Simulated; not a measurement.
Values are calculated unless marked as measured or tabulated.
Ge10+, 22 electrons, occupied as [Ar] 3d4 (the NIST ground configuration). Code: a radial shooting solver on a logarithmic mesh with Libxc functionals. Model: non-relativistic Kohn-Sham, r2SCAN, spin-polarised, spherical densities, point nucleus; open shells are filled with parallel spins first; meta-GGA in the generalised Kohn-Sham scheme.

Normalised radial functions P(r) = r R(r), r in bohr:

```
   r/bohr * 2p up, o 3d up, + 3d down (the largest magnitude, 2.26, reaches the edge; | marks zero, & curves that meet)
 0.001759 &
 0.002218 &
 0.002775 &
 0.003472 &
 0.004378 &
 0.005477 &*
 0.006853 &*
 0.008642 &*
  0.01081 & *
  0.01363 &  *
  0.01706 &    *
  0.02134 &      *
  0.02691 &          *
  0.03367 &              *
  0.04246 |&                   *
  0.05312 |&                          *
  0.06646 | &                                 *
  0.08382 |  &                                        *
   0.1049 |     &                                            *
   0.1312 |        &                                             *
   0.1654 |            &                                        *
    0.207 |                 &                             *
    0.261 |                       &            *
   0.3266 |                        *   &
   0.4086 |             *                 &
   0.5152 |     *                         &
   0.6446 | *                         &
   0.8064 *                    o+
    1.017 *            &
    1.272 *     o+
    1.605 * o+
    2.007 *&
```

2p up: eigenvalue -1472.7 eV, 0 radial nodes, <r> = 0.185 bohr, 90 % of the charge inside 0.302 bohr. 3d up: eigenvalue -272.45 eV, 0 radial nodes, <r> = 0.566 bohr, 90 % of the charge inside 0.893 bohr. 3d down (empty): eigenvalue -261.15 eV, 0 radial nodes, <r> = 0.575 bohr, 90 % of the charge inside 0.908 bohr.

The calculation behind this needed 0.14 s of wall time on one thread (processor not recorded).
